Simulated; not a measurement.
Values are calculated unless marked as measured or tabulated.
The radon ion Rn32+, 54 electrons, occupied as [Kr] 4d10 4f8 (the NIST ground configuration). Code: a radial shooting solver on a logarithmic mesh with Libxc functionals. Model: Dirac Kohn-Sham, relativistic LDA (MacDonald-Vosko exchange, VWN5 correlation), spin-unpolarised, spherical densities, finite nucleus; open shells fill j = l - 1/2 first; Fermi nuclear charge, rms radius 5.6915 fm.

Radial electron density D(r) = 4 pi r^2 rho(r):

```
   r/bohr * D(r) (the largest magnitude, 163, reaches the edge; | marks zero)
0.0007413 |   *
0.0008425 |   *
0.0009499 |    *
 0.001071 |     *
 0.001208 |      *
 0.001362 |       *
 0.001535 |         *
 0.001745 |          *
 0.001967 |            *
 0.002218 |              *
 0.002501 |                *
  0.00282 |                   *
 0.003179 |                     *
 0.003613 |                        *
 0.004074 |                           *
 0.004593 |                              *
 0.005179 |                                 *
 0.005839 |                                    *
 0.006584 |                                      *
 0.007483 |                                        *
 0.008437 |                                          *
 0.009513 |                                          *
  0.01073 |                                          *
  0.01209 |                                          *
  0.01374 |                                        *
   0.0155 |                                       *
  0.01747 |                                      *
   0.0197 |                                     *
  0.02221 |                                      *
  0.02504 |                                       *
  0.02846 |                                          *
  0.03209 |                                              *
  0.03618 |                                                  *
   0.0408 |                                                     *
    0.046 |                                                      *
  0.05186 |                                                     *
  0.05895 |                                                  *
  0.06646 |                                               *
  0.07494 |                                            *
  0.08449 |                                           *
  0.09526 |                                             *
   0.1083 |                                                *
   0.1221 |                                                   *
   0.1376 |                                                  *
   0.1552 |                                              *
    0.175 |                                       *
   0.1973 |                                *
   0.2242 |                           *
   0.2528 |                           *
    0.285 |                             *
   0.3214 |                               *
   0.3624 |                             *
   0.4086 |                        *
   0.4643 |                 *
   0.5236 |          *
   0.5903 |     *
   0.6656 | *
   0.7504 |*
   0.8461 *
   0.9616 *
    1.084 *
    1.222 *
```

D(r) has 4 maxima, at r = 0.0101, 0.0467, 0.128, 0.324 bohr, and minima at 0.0200, 0.0825, 0.241 bohr, inside which lie 2.05, 10.99, 30.28 electrons.

Run time: the run behind this took 0.12 s of wall time on one thread (processor not recorded).
